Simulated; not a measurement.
Program: an electronic-structure code.

input.yaml

```yaml
crystal:
  lattice:
    - [10.86, 0.0, 0.0]
    - [0.0, 10.86, 0.0]
    - [0.0, 0.0, 10.86]
  atoms:
    - { symbol: Si, position: [0.49866783, -0.00049519, 0.00100883] }
    - { symbol: Si, position: [0.62520476, 0.12381211, 0.12600109] }
    - { symbol: Si, position: [0.74957867, 0.25063213, 0.00126478] }
    - { symbol: Si, position: [0.87546002, 0.37518838, 0.12382881] }
    - { symbol: Si, position: [0.75065458, -0.00137371, 0.25076471] }
    - { symbol: Si, position: [0.87623428, 0.12233575, 0.37667835] }
    - { symbol: Si, position: [-0.00125144, -0.00175254, -0.00231279] }
    - { symbol: Si, position: [0.12590255, 0.12383674, 0.12360567] }
    - { symbol: Si, position: [0.24899191, 0.25060746, -0.00115127] }
    - { symbol: Si, position: [0.37493411, 0.37432896, 0.12471652] }
    - { symbol: Si, position: [0.4984487, 0.50040326, -0.00128965] }
    - { symbol: Si, position: [0.62533004, 0.6233599, 0.12356876] }
    - { symbol: Si, position: [0.75137463, 0.75037117, -0.00234229] }
    - { symbol: Si, position: [0.87508609, 0.87427108, 0.12457943] }
    - { symbol: Si, position: [0.25131184, -0.00031123, 0.24813951] }
    - { symbol: Si, position: [0.37597809, 0.12393561, 0.37511036] }
    - { symbol: Si, position: [0.49992453, 0.24947199, 0.24980074] }
    - { symbol: Si, position: [0.62555273, 0.3733696, 0.37511367] }
    - { symbol: Si, position: [0.74964982, 0.49820908, 0.24808826] }
    - { symbol: Si, position: [0.87480982, 0.62229794, 0.37258018] }
    - { symbol: Si, position: [0.50088722, -0.00129912, 0.50039183] }
    - { symbol: Si, position: [0.62671162, 0.12257405, 0.62600869] }
    - { symbol: Si, position: [0.75056975, 0.24825311, 0.50036316] }
    - { symbol: Si, position: [0.87498768, 0.37443966, 0.62471076] }
    - { symbol: Si, position: [0.75010216, -0.00054702, 0.75693406] }
    - { symbol: Si, position: [0.87475797, 0.12662338, 0.87673139] }
    - { symbol: Si, position: [-0.0012656, 0.5032123, -0.00421995] }
    - { symbol: Si, position: [0.12388507, 0.62521545, 0.12338393] }
    - { symbol: Si, position: [0.24601793, 0.75053423, -0.00398759] }
    - { symbol: Si, position: [0.37417041, 0.87381181, 0.12386979] }
    - { symbol: Si, position: [0.0001177, 0.24967591, 0.24968785] }
    - { symbol: Si, position: [0.12626487, 0.37546213, 0.3753959] }
    - { symbol: Si, position: [0.24903752, 0.50033214, 0.24840741] }
    - { symbol: Si, position: [0.373828, 0.62328844, 0.37528314] }
    - { symbol: Si, position: [0.49985483, 0.74940367, 0.24972328] }
    - { symbol: Si, position: [0.62708012, 0.87311448, 0.37696426] }
    - { symbol: Si, position: [0.00748883, -0.00081727, 0.49978355] }
    - { symbol: Si, position: [0.12690636, 0.12636969, 0.62481288] }
    - { symbol: Si, position: [0.25124497, 0.25061353, 0.49966274] }
    - { symbol: Si, position: [0.37400589, 0.37532609, 0.62527768] }
    - { symbol: Si, position: [0.49849742, 0.49801105, 0.49937996] }
    - { symbol: Si, position: [0.6226134, 0.6221659, 0.62481076] }
    - { symbol: Si, position: [0.75007603, 0.7416873, 0.50014003] }
    - { symbol: Ga, position: [0.87563654, 0.87363256, 0.62528802] }
    - { symbol: Si, position: [0.24807901, -0.00183342, 0.74874234] }
    - { symbol: Si, position: [0.37391383, 0.12379355, 0.87594573] }
    - { symbol: Si, position: [0.49970791, 0.24976373, 0.75010659] }
    - { symbol: Si, position: [0.62553147, 0.37549927, 0.87609816] }
    - { symbol: Si, position: [0.75112191, 0.50129093, 0.74871351] }
    - { symbol: Si, position: [0.87819403, 0.63035424, 0.86849682] }
    - { symbol: Si, position: [-0.00028834, 0.74969298, 0.24937795] }
    - { symbol: Si, position: [0.12723453, 0.87441301, 0.37257646] }
    - { symbol: Si, position: [-0.00115905, 0.50138879, 0.50092783] }
    - { symbol: Si, position: [0.11792983, 0.63104256, 0.62837329] }
    - { symbol: Si, position: [0.24772712, 0.75025321, 0.5011649] }
    - { symbol: Si, position: [0.37479108, 0.87420436, 0.62479705] }
    - { symbol: Si, position: [-0.00026108, 0.24999426, 0.74955565] }
    - { symbol: Si, position: [0.12424611, 0.37592942, 0.87376723] }
    - { symbol: Si, position: [0.24583197, 0.50357074, 0.74823547] }
    - { symbol: Si, position: [0.37333978, 0.62538811, 0.87370754] }
    - { symbol: Si, position: [0.49950275, 0.74971436, 0.74958999] }
    - { symbol: Si, position: [0.62312731, 0.87447926, 0.87676954] }
    - { symbol: Si, position: [0.11904881, 0.87144398, 0.86889318] }
magnetization:
  spin_polarized: true
basis:
  ecutwfc: 420.0
kpoints:
  mp_grid: { grid: [1, 1, 1] }
hamiltonian:
  xc: pbe
  pseudopotentials: { kind: paw, paw: { folder: soft_1 } }
scf:
  occupations: { method: fermi_dirac, width: 0.05 }
  lower_state_search: "off"
  max_iter: 59
neb:
  images: 3
  f_tol: 0.05
  max_iterations: 8
  order_check: false
  final_atoms:
    - { symbol: Si, position: [0.12473624, 0.88278314, 0.87473624] }
    - { symbol: Si, position: [0.62679909, 0.8741326, 0.87356899] }
    - { symbol: Si, position: [0.49987088, 0.7502614, 0.7497386] }
    - { symbol: Si, position: [0.37368292, 0.62586982, 0.87413018] }
    - { symbol: Si, position: [0.24782038, 0.50217962, 0.74853023] }
    - { symbol: Si, position: [0.12413018, 0.37631708, 0.87413018] }
    - { symbol: Si, position: [-0.0002614, 0.25012912, 0.7497386] }
    - { symbol: Si, position: [0.37520491, 0.87494957, 0.62505043] }
    - { symbol: Si, position: [0.25195857, 0.7500705, 0.49764899] }
    - { symbol: Si, position: [0.12473624, 0.62526376, 0.61721686] }
    - { symbol: Si, position: [-7.05e-05, 0.49804143, 0.49764899] }
    - { symbol: Si, position: [0.12356899, 0.8741326, 0.37679909] }
    - { symbol: Si, position: [-0.0002614, 0.7502614, 0.24987088] }
    - { symbol: Si, position: [0.86721686, 0.62526376, 0.87473624] }
    - { symbol: Si, position: [0.74764899, 0.49804143, 0.7499295] }
    - { symbol: Si, position: [0.62337102, 0.37375491, 0.87508581] }
    - { symbol: Si, position: [0.50058799, 0.24941201, 0.74923315] }
    - { symbol: Si, position: [0.37624509, 0.12662898, 0.87508581] }
    - { symbol: Si, position: [0.25195857, 0.00235101, 0.7499295] }
    - { symbol: Ga, position: [0.99942335, 0.75057665, 0.74942335] }
    - { symbol: Si, position: [0.75605502, 0.7533108, 0.50605502] }
    - { symbol: Si, position: [0.62679909, 0.62643101, 0.6258674] }
    - { symbol: Si, position: [0.50087355, 0.50075294, 0.49858095] }
    - { symbol: Si, position: [0.3749442, 0.3750558, 0.62460441] }
    - { symbol: Si, position: [0.24924706, 0.24912645, 0.49858095] }
    - { symbol: Si, position: [0.12356899, 0.12320091, 0.6258674] }
    - { symbol: Si, position: [-0.0033108, -0.00605502, 0.50605502] }
    - { symbol: Si, position: [0.62880803, 0.87378107, 0.37880803] }
    - { symbol: Si, position: [0.50058799, 0.75076685, 0.25058799] }
    - { symbol: Si, position: [0.37624509, 0.62491419, 0.37337102] }
    - { symbol: Si, position: [0.24932737, 0.50067263, 0.24862432] }
    - { symbol: Si, position: [0.12508581, 0.37375491, 0.37337102] }
    - { symbol: Si, position: [-0.00076685, 0.24941201, 0.25058799] }
    - { symbol: Si, position: [0.3749442, 0.87539559, 0.1249442] }
    - { symbol: Si, position: [0.24782038, 0.75146977, -0.00217962] }
    - { symbol: Si, position: [0.12413018, 0.62586982, 0.12368292] }
    - { symbol: Si, position: [-0.00146977, 0.50217962, -0.00217962] }
    - { symbol: Si, position: [0.8758674, 0.12320091, 0.87356899] }
    - { symbol: Si, position: [0.75605502, -0.00605502, 0.7466892] }
    - { symbol: Si, position: [0.87505043, 0.37479509, 0.62505043] }
    - { symbol: Si, position: [0.75075392, 0.24867381, 0.50075392] }
    - { symbol: Si, position: [0.62880803, 0.12119197, 0.62621893] }
    - { symbol: Si, position: [0.50132619, -0.00075392, 0.50075392] }
    - { symbol: Si, position: [0.8758674, 0.62643101, 0.37679909] }
    - { symbol: Si, position: [0.74858095, 0.50075294, 0.25087355] }
    - { symbol: Si, position: [0.62573812, 0.37382924, 0.37573812] }
    - { symbol: Si, position: [0.49971956, 0.25028044, 0.24971956] }
    - { symbol: Si, position: [0.37617076, 0.12426188, 0.37573812] }
    - { symbol: Si, position: [0.24924706, 0.00141905, 0.25087355] }
    - { symbol: Si, position: [0.87505043, 0.87494957, 0.12520491] }
    - { symbol: Si, position: [0.74764899, 0.7500705, 0.00195857] }
    - { symbol: Si, position: [0.62337102, 0.62491419, 0.12624509] }
    - { symbol: Si, position: [0.49862432, 0.50067263, -0.00067263] }
    - { symbol: Si, position: [0.37475131, 0.37524869, 0.12475131] }
    - { symbol: Si, position: [0.24932737, 0.25137568, -0.00067263] }
    - { symbol: Si, position: [0.12508581, 0.12662898, 0.12624509] }
    - { symbol: Si, position: [-7.05e-05, 0.00235101, 0.00195857] }
    - { symbol: Si, position: [0.87621893, 0.12119197, 0.37880803] }
    - { symbol: Si, position: [0.75075392, -0.00075392, 0.25132619] }
    - { symbol: Si, position: [0.87460441, 0.3750558, 0.1249442] }
    - { symbol: Si, position: [0.74858095, 0.24912645, -0.00075294] }
    - { symbol: Si, position: [0.62573812, 0.12426188, 0.12617076] }
    - { symbol: Si, position: [0.50087355, 0.00141905, -0.00075294] }
```

Command:

```bash
$ dft run input.yaml --threads 4 --pin off --max-ram 10240MiB --backend cpu --events-out ev --progress --plain --runs-dir out
```

What does the program answer?

The input was rejected before any iteration.

```
Error: 2 input errors — fix all and re-run
  1. invalid value for `neb.final_atoms`: atom 19 is Ga but atom 19 of crystal.atoms is Si — the final endpoint must list the same atoms in the same order
  2. invalid value for `neb.final_atoms`: atom 43 is Si but atom 43 of crystal.atoms is Ga — the final endpoint must list the same atoms in the same order
```

Time and hardware: the PBE path search behind this (63 atoms in its input) lasted 0.02 s of wall time on 4 threads of Intel Xeon 6975P-C (Granite Rapids). The host was shared with other jobs. The program was a development build.
